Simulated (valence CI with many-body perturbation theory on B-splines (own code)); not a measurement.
# Missing levels of Pa XXVII

Computed by configuration interaction combined with many-body perturbation theory (CI+MBPT): five valence electrons over a frozen Dirac-Fock core [Kr] 4d10 4f14, a basis of 9 s, 9 p, 8 d, 6 f, 3 g, 1 h functions for each j, with the one-electron correlation potential Σ1 (screened to all orders), the two-electron term Σ2, the three-electron term Σ3, Breit, model QED; selected single and double excitations, second order for the rest (own B-spline code, finite nucleus).

No measured spectrum was set against this ion. As an estimate, large intervals hold to a few tenths of a per cent, small ones and those within an open d or f shell to about a per cent. The list stops below the first excitations out of the core.

```json
{"Level": "(5s^2 5p1/2^2 5p3/2) J=3/2", "E (cm⁻¹)": "0"}
{"Level": "(5s^2 5p1/2 5p3/2^2) J=3/2", "E (cm⁻¹)": "?"}
{"Level": "(5s^2 5p1/2 5p3/2^2) J=5/2", "E (cm⁻¹)": "504920"}
{"Level": "(5s^2 5p1/2 5p3/2^2) J=1/2", "E (cm⁻¹)": "?"}
{"Level": "(5s^2 5p1/2^2 5d3/2) J=3/2", "E (cm⁻¹)": "809720"}
{"Level": "(5s^2 5p1/2^2 5d5/2) J=5/2", "E (cm⁻¹)": "921320"}
{"Level": "(5s 5p1/2^2 5p3/2^2) J=5/2", "E (cm⁻¹)": "1008100"}
{"Level": "(5s^2 5p3/2^3) J=3/2", "E (cm⁻¹)": "1022100"}
{"Level": "(5s 5p1/2^2 5p3/2^2) J=1/2", "E (cm⁻¹)": "1068900"}
{"Level": "(5s 5p1/2^2 5p3/2^2) J=3/2", "E (cm⁻¹)": "?"}
```

Levels are named by their leading jj configuration (3d3/2^4 stands for four electrons in 3d with j = 3/2), which in mixed levels can hold well under half, so a name can repeat and another be missing.

Problem. The levels stand in rising order. What does the calculation give for the missing energies?

Solution. (5s^2 5p1/2 5p3/2^2) J=3/2 478990; (5s^2 5p1/2 5p3/2^2) J=1/2 537960; (5s 5p1/2^2 5p3/2^2) J=3/2 1076800.

Timing: the calculation behind this needed 2.2 min of wall time on one thread of Arm Neoverse V1. The host was shared with other jobs.
